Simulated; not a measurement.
Values are calculated unless marked as measured or tabulated.
At+, 84 electrons, occupied as [Hg] 6p4.

Level of theory: Dirac Kohn-Sham, PBEsol, spin-unpolarised, spherical densities, finite nucleus; open shells fill j = l - 1/2 first; Fermi nuclear charge, rms radius 5.5391 fm (a radial shooting solver on a logarithmic mesh with Libxc functionals).

Energy parts (eV):
| part | energy |
|---|---|
| total | -623501.40 |
| kinetic | 734997.01 |
| electron-nucleus | -1584970.21 |
| Hartree | 237609.63 |
| exchange-correlation | -11137.84 |

Orbitals (lengths in bohr, moments of r in powers of bohr):
orbital  occ.  eigenvalue (eV)      <r^2>
1s1/2       2        -95647.68  0.0003256
2s1/2       2        -17332.27   0.004858
2p1/2       2        -16678.80   0.003396
2p3/2       4        -14080.49   0.004572
3s1/2       2        -4234.384    0.03144
3p1/2       2        -3936.060    0.02845
3p3/2       4        -3350.395    0.03471
3d3/2       4        -2860.792    0.02633
3d5/2       6        -2737.578    0.02802
4s1/2       2        -1003.090     0.1491
4p1/2       2        -871.8234     0.1504
4p3/2       4        -725.4683     0.1804
4d3/2       4        -511.7215     0.1848
4d5/2       6        -484.4225     0.1949
4f5/2       6        -205.7858     0.2045
4f7/2       8        -199.2905     0.2102
5s1/2       2        -194.0169     0.6977
5p1/2       2        -147.0080     0.7840
5p3/2       4        -117.1091     0.9540
5d3/2       4         -50.1562      1.394
5d5/2       6         -46.2307      1.491
6s1/2       2         -27.4127      4.180
6p1/2       2         -16.6795      5.869
6p3/2       2         -13.3376      7.501
7s1/2       0          -5.2628      28.82

The highest occupied level is 6p3/2 at -13.338 eV. The electron density at the nucleus is 3.499e+06 e/bohr^3. The density falls to 0.001 e/bohr^3 at r = 4.28 bohr.

Cost: the calculation behind this needed 0.24 s of wall time on one thread (processor not recorded).
